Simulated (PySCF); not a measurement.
# Electric field gradients and quadrupole coupling constants

Species: C5H8F3PS.
Cartesian coordinates in Å at the PBE0-D3(BJ)/def2-SVP level; atoms count from 1:
```xyz
18
C5H8F3PS angstrom
C      2.8641   -0.8497   -0.0525
S      1.2201   -0.4755    0.5889
C      0.5191    0.3517   -0.8591
P     -1.2028    1.0117   -0.6368
C     -1.0044    2.0548    0.8714
C     -2.0079   -0.4352    0.1704
F     -2.6951   -0.2018    1.2965
C     -2.0239   -1.6747   -0.3215
F     -2.6224   -2.6981    0.2255
F     -1.3974   -2.0009   -1.4295
H      3.4073   -1.3728    0.7471
H      2.8086   -1.5110   -0.9306
H      3.4165    0.0659   -0.3133
H      1.1372    1.2192   -1.1496
H      0.4961   -0.3390   -1.7176
H     -0.4334    1.5571    1.6679
H     -0.4881    2.9793    0.5739
H     -2.0016    2.3237    1.2464
```

Field gradients from the PBE0/pcSseg-1 density (PySCF, non-relativistic), principal values in atomic units, ordered |Vxx| ≤ |Vyy| ≤ |Vzz|:

| atom | Vxx | Vyy | Vzz |
| --- | --- | --- | --- |
| S2 | 0.6174 | 2.5832 | -3.2006 |

Q: Find the asymmetry η = (Vxx − Vyy)/Vzz and the couplings χ = eQV/h (234.96 MHz × Q in barn × V in au), with Q(33S) = −0.0678 b.

A: 
```
atom     environment  nucleus     η  χzz (MHz)  χxx (MHz)  χyy (MHz)
  S2  sulfide sulfur      33S  0.61      50.99      -9.84     -41.15
```

Q: What is Vzz at S2 in SI units (1 au = 9.71736 × 10²¹ V/m²)?

A: -3.2006 au = -31.101 × 10²¹ V/m².

Q: And the gradient at the other heavy atoms, for which no coupling is worked out here?

A: 
| atom | environment | Vzz (au) | η |
| --- | --- | --- | --- |
| C1 | S-methyl carbon | 0.243 | 0.03 |
| C3 | sp3 carbon bound to sulfur | 0.217 | 0.33 |
| P4 | phosphine phosphorus | -1.515 | 0.28 |
| C5 | sp3 carbon bound to phosphorus | 0.111 | 0.40 |
| C6 | vinylic C–F carbon | 0.453 | 0.17 |
| F7 | vinyl fluorine | 3.118 | 0.03 |
| C8 | =CF2 carbon | 0.470 | 0.32 |
| F9 | vinyl fluorine | 2.922 | 0.05 |
| F10 | vinyl fluorine | 2.910 | 0.01 |

Were the hydrogens deuterons (Q(2H) = 0.00286 b), χzz would run from 191 kHz (H14 and H15) to 198 kHz (H18 and H17).

Isolated species at its PBE0-D3(BJ)/def2-SVP geometry (one conformer only). A larger basis could move these couplings by a tenth or more.

Cost: the PBE0/pcSseg-1 NMR shielding run behind this (18 atoms in its input) needed 81 s on one thread of Arm Neoverse N1, with a peak memory of 1.1 GiB. The host was shared with other jobs, which can slow a run.
